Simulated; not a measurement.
The numbers below are computed, except where a source is named.
All-electron atom: Fm+ in [Xe] 4f14 5d10 5f12 6s1 6p6 7s2 (not the ground configuration). Level of theory: scalar-relativistic Kohn-Sham, PBEsol, spin-unpolarised, spherical densities, finite nucleus; Fermi nuclear charge, rms radius 5.89 fm (estimated from 0.836 A^(1/3) + 0.57 fm) (a radial shooting solver on a logarithmic mesh with Libxc functionals).

Local quantities along the radius. ELF = 1/(1 + alpha^2) is the electron localisation function; alpha = (tau - tau_W)/tau_unif compares the Pauli kinetic energy density with that of the uniform gas; 4 pi r^2 rho is in e/bohr; r v_xc is r times the local exchange-correlation potential (hartree bohr). tau is taken from the large components.

r (bohr)     ELF    alpha  4 pi r^2 rho   r v_xc
0.0005871  1.000  0.01517         18.00  -0.1288
0.0006835  1.000  0.01620         21.81  -0.1375
0.0008021  1.000  0.01750         26.58  -0.1483
0.0009413  1.000  0.01907         32.25  -0.1607
0.001105   1.000  0.02099         38.90  -0.1751
0.001286   0.999  0.02322         46.22  -0.1905
0.001509   0.999  0.02615         55.02  -0.2087
0.001771   0.999  0.02987         64.97  -0.2288
0.002078   0.999  0.03468         75.97  -0.2509
0.002419   0.998  0.04068         87.25  -0.2735
0.002839   0.998  0.04912         99.67  -0.2988
0.003332   0.996  0.06076         112.2  -0.3254
0.003879   0.994  0.07627         123.5  -0.3513
0.004552   0.990  0.09981         134.1  -0.3787
0.005341   0.982   0.1350         142.4  -0.4055
0.006268   0.965   0.1892         147.5  -0.4307
0.007297   0.933   0.2690         148.9  -0.4523
0.008563   0.862   0.4003         146.6  -0.4717
0.01005    0.734   0.6024         141.3  -0.4875
0.01179    0.561   0.8853         134.7  -0.5007
0.01373    0.416    1.185         129.9  -0.5135
0.01611    0.340    1.392         129.6  -0.5340
0.01891    0.356    1.345         136.5  -0.5729
0.02219    0.456    1.092         151.5  -0.6346
0.02583    0.591   0.8318         170.6  -0.7056
0.03031    0.704   0.6484         190.0  -0.7788
0.03557    0.748   0.5806         201.0  -0.8387
0.04141    0.716   0.6296         198.7  -0.8755
0.04859    0.593   0.8293         184.3  -0.8912
0.05702    0.424    1.166         166.9  -0.8942
0.06692    0.349    1.365         159.8  -0.9189
0.0779     0.424    1.165         169.0  -0.9995
0.09142    0.592   0.8308         188.0   -1.116
0.1073     0.695   0.6625         197.2   -1.207
0.1259     0.661   0.7155         182.4   -1.236
0.1466     0.488    1.025         152.7   -1.205
0.172      0.326    1.438         129.2   -1.176
0.2018     0.399    1.228         130.5   -1.272
0.235      0.603   0.8113         144.2   -1.411
0.2757     0.711   0.6371         144.2   -1.504
0.3236     0.658   0.7209         117.4   -1.476
0.3797     0.442    1.123         80.60   -1.349
0.4421     0.291    1.562         58.02   -1.246
0.5188     0.409    1.201         52.06   -1.310
0.6088     0.613   0.7943         51.80   -1.409
0.7144     0.634   0.7605         46.31   -1.440
0.8317     0.541   0.9211         36.61   -1.398
0.976      0.440    1.127         26.72   -1.328
1.145      0.417    1.181         19.49   -1.274
1.344      0.448    1.111         14.13   -1.227
1.565      0.450    1.105         9.839   -1.160
1.836      0.376    1.290         6.105   -1.052
2.155      0.252    1.723         3.508  -0.9226
2.509      0.181    2.128         2.081  -0.8196
2.944      0.217    1.902         1.298  -0.7637
3.455      0.417    1.183        0.8408  -0.7332
4.054      0.709   0.6404        0.4968  -0.6583
4.72       0.875   0.3776        0.2511  -0.5253
5.539      0.941   0.2506       0.09616  -0.4214
6.5        0.960   0.2035       0.02770  -0.3550
7.627      0.956   0.2134      0.005690  -0.2528
8.879      0.922   0.2905     0.0008797  -0.1495

On this mesh the ELF has minima near r = 0.016, 0.067, 0.17, 0.44, 1.1, 2.5 bohr, which separate the shells, and maxima near 0.036 (0.75), 0.11 (0.69), 0.28 (0.71), 0.71 (0.63), 1.6 (0.45), 6.5 (0.96).

The calculation behind this took 0.2 s of wall time on one thread of Arm Neoverse V1. The host was shared with other jobs.
